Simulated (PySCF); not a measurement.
Intended: C2H6SZn, singlet, at a GFN2-xTB geometry (such geometries of metal compounds can be far from the true shape), HF/def2-SV(P) run with PySCF.

The PySCF input:
```python
from pyscf import gto, scf

mol = gto.Mole()
mol.atom = '''
Zn
C  1 2.045193
C  2 1.522767 1 106.153079
H  2 1.087148 3 110.163048 1 121.060887
H  2 1.087522 4 107.804859 3 -120.182248
H  3 1.090087 2 111.505018 4 -179.425224
H  3 1.089832 6 108.414267 2 123.088101
H  3 1.091593 7 107.687020 6 -116.218113
S  1 2.301714 2 144.742361 4 -124.086188
H  9 1.319882 1 99.301264 2 179.874403
'''
mol.basis = 'def2-sv(p)'
mol.verbose = 4
mol.build()

mf = scf.RHF(mol)
mf.kernel
print('E =', mf.e_tot)
```

It wrote (shortened):

```
PySCF version 2.14.0

[INPUT] verbose = 4
[INPUT] num. atoms = 10
[INPUT] num. electrons = 64
[INPUT] charge = 0
[INPUT] spin (= nelec alpha-beta = 2S) = 0
[INPUT] symmetry False subgroup None
[INPUT] Mole.unit = angstrom
[INPUT] Symbol           X                Y                Z      unit          X                Y                Z       unit  Magmom
[INPUT]  1 Zn     0.000000000000   0.000000000000   0.000000000000 AA    0.000000000000   0.000000000000   0.000000000000 Bohr   0.0
[INPUT]  2 C      2.045193000000   0.000000000000   0.000000000000 AA    3.864854641878   0.000000000000   0.000000000000 Bohr   0.0
[INPUT]  3 C      2.468833788953   0.000000000000   1.462650955705 AA    4.665419708193   0.000000000000   2.764009722116 Bohr   0.0
[INPUT]  4 H      2.446691401092   0.874199643916  -0.506423528682 AA    4.623576659392   1.651997905193  -0.957001772244 Bohr   0.0
[INPUT]  5 H      2.433966248290  -0.882914458372  -0.502017450987 AA    4.599529605703  -1.668466517742  -0.948675492118 Bohr   0.0
[INPUT]  6 H      2.085785052284  -0.873989996857   1.989628012416 AA    3.941562503529  -1.651601729668   3.759852033230 Bohr   0.0
[INPUT]  7 H      2.119661452800   0.893866841690   1.979191890400 AA    4.005579622589   1.689163522625   3.740130620817 Bohr   0.0
[INPUT]  8 H      3.557838785457  -0.020685850711   1.534869310843 AA    6.723340899868  -0.039090592498   2.900482634494 Bohr   0.0
[INPUT]  9 S     -1.879498170841  -0.092741225212   1.325433147596 AA   -3.551736794511  -0.175255516107   2.504705645377 Bohr   0.0
[INPUT] 10 H     -2.805581210976  -0.024249516211   0.387473882757 AA   -5.301780108971  -0.045824944293   0.732219518833 Bohr   0.0

nuclear repulsion = 300.436674040063
number of shells = 42
number of NR pGTOs = 174
number of NR cGTOs = 82
basis = def2-sv(p)
ecp = {}
E = 0
```

Task: What went wrong, and how is it mended?

Result: mf.kernel was named but not called. No SCF is run; the script ends without an error and prints an energy of 0. Mend: mf.kernel().
```diff
 mf = scf.RHF(mol)
-mf.kernel
-print('E =', mf.e_tot)
+mf.kernel()
```
The mended run converges to -2254.12930 Eh.
